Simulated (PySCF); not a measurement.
Cl3Ga, triplet, geometry from GFN2-xTB (such geometries of metal compounds can be far from the true shape) (a higher spin typed on purpose: for a closed-shell molecule this is an excited state).

The PySCF input:
```python
from pyscf import gto, scf

mol = gto.Mole()
mol.atom = '''
    Ga   -0.45767992    0.06399269    0.53548351
    Cl   -1.71403785   -1.30659704   -0.58862602
    Cl    0.69151346    1.64016877   -0.81695315
    Cl    1.85711718   -0.45026428    0.42910924
'''
mol.basis = '6-31g**'
mol.spin = 2
mol.verbose = 3
mol.build()

mf = scf.UHF(mol)
mf.kernel()
```

Problem. Predict the HOMO energy from HF/6-31G** run with PySCF.

Solution. -9.80 eV

Problem. What Mulliken (on the basis functions themselves) charges in atom order does HF/6-31G** give?

Solution. Ga1 0.50, Cl2 -0.25, Cl3 -0.13, Cl4 -0.13

Problem. What is the computed dipole moment (HF/6-31G**)?

Solution. 2.07 D

Problem. Predict the nuclear repulsion energy from HF/6-31G**.

Solution. 500.2736 Eh

Problem. Estimate the number of basis functions that HF/6-31G** returns for this input.

Solution. 86

These values belong to the state on which the SCF converged, which isn't shown to be the lowest.
